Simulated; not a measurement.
Total energies of SnEt(SiH3)3 (C2H14Si3Sn) from the program at PBE0-D4/def2-TZVP, gas phase (1 Eh = 27.2114 eV = 2625.5 kJ/mol). The reference geometry is relaxed at PBE-D4/def2-SVP.

Cartesian coordinates in Å:
```
Sn 0.412 -0.124 -0.174
C -1.696 -0.054 -0.805
C -2.622 0.485 0.284
H -1.969 -1.087 -1.104
H -1.730 0.569 -1.721
H -3.680 0.511 -0.057
H -2.593 -0.139 1.202
H -2.352 1.519 0.586
Si 1.913 -1.084 -2.051
H 1.827 -0.233 -3.292
H 1.487 -2.484 -2.411
H 3.352 -1.128 -1.607
Si 0.591 -1.607 1.942
H 0.111 -3.006 1.654
H -0.251 -1.046 3.059
H 2.016 -1.685 2.423
Si 1.179 2.276 0.425
H 1.085 3.182 -0.776
H 2.605 2.279 0.909
H 0.313 2.856 1.514
```

```
                 state   geometry  energy (Eh)
      charge 0 singlet  reference  -1167.01502
      charge 1 doublet  reference  -1166.68543
free Sn atom (triplet)          –   -214.25870
 free C atom (triplet)          –    -37.80537
 free H atom (doublet)          –     -0.50104
free Si atom (triplet)          –   -289.24943
```

In the def2 sets Sn takes a core potential; there is no spin–orbit coupling.

**Question.** Work out the vertical ionisation energy to the doublet.

**Answer.** E(charge 1 doublet) − E(charge 0 singlet) = -1166.68543 − (-1167.01502) = 0.32959 Eh = 8.97 eV. For comparison, −ε of the highest occupied level is 7.42 eV at this level, 1.55 eV less.

**Question.** What is the binding energy per atom against free atoms?

**Answer.** Atoms: 1 × (-214.25870) + 2 × (-37.80537) + 14 × (-0.50104) + 3 × (-289.24943) = -1164.63229 Eh. Binding: -1164.63229 − (-1167.01502) = 2.38273 Eh = 64.84 eV, or 3.24 eV for each of 20 atoms (no zero-point energy, no counterpoise term).

Timing: of two timed runs behind this (PBE0-D4/def2-TZVP single point; inputs of 20 atoms), the shorter took 14 s of wall time and the longer 2.5 min, on 4 threads of Intel Xeon at 2.5 GHz. Launch command: `dft run in.yaml --threads 4 --pin off --events-out ev --progress --plain --max-ram 4787MiB`. The hosts were shared, and the program was a development build.
